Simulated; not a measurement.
Q: The seaborgium ion Sg4+, 102 electrons, occupied as [Hg] 5f14 6p4 6d4 (not the ground configuration). Calculated with a radial shooting solver on a logarithmic mesh with Libxc functionals: scalar-relativistic Kohn-Sham, r2SCAN, spin-unpolarised, spherical densities, finite nucleus; meta-GGA in the generalised Kohn-Sham scheme; Fermi nuclear charge, rms radius 5.97 fm (estimated from 0.836 A^(1/3) + 0.57 fm). Some entries of the table are withheld. Estimate them.

orbital  occ.  eigenvalue (eV)  <1/r> (bohr^-1)  r(max) (bohr)
1s          2        -165918.8            163.2       0.006074
2s          2        -32968.24              (1)        0.03812
2p          6        -25703.69            29.10        0.03432
3s          2        -8743.961            13.95         0.1093
3p          6        -6783.150              (2)         0.1160
3d         10        -5445.185            10.31        0.09582
4s          2        -2455.771            6.107         0.2424
4p          6        -1818.200            5.123         0.2664
4d         10        -1305.903            4.601         0.2690
4f         14        -809.2703              (3)         0.2286
5s          2        -632.0219            2.846         0.4887
5p          6        -425.2942            2.380         0.5522
5d         10        -243.9686            2.021         0.6103
6s          2        -137.8188            1.255         0.9973
6p          4         -85.4015           0.9789          1.205
5f         14         -76.7921            1.539         0.7006
6d          4         -42.6165              (4)          1.576
7s          0              (5)           0.5383          2.217
7p          0         -28.3479           0.4200          2.819
6f          0         -16.9931           0.3531          3.019

A: 
(1) 2s <1/r> (bohr^-1): 38.59
(2) 3p <1/r> (bohr^-1): 11.36
(3) 4f <1/r> (bohr^-1): 4.249
(4) 6d <1/r> (bohr^-1): 0.6962
(5) 7s eigenvalue (eV): -40.3896

The run behind this took 0.23 s of wall time on one thread (processor not recorded).
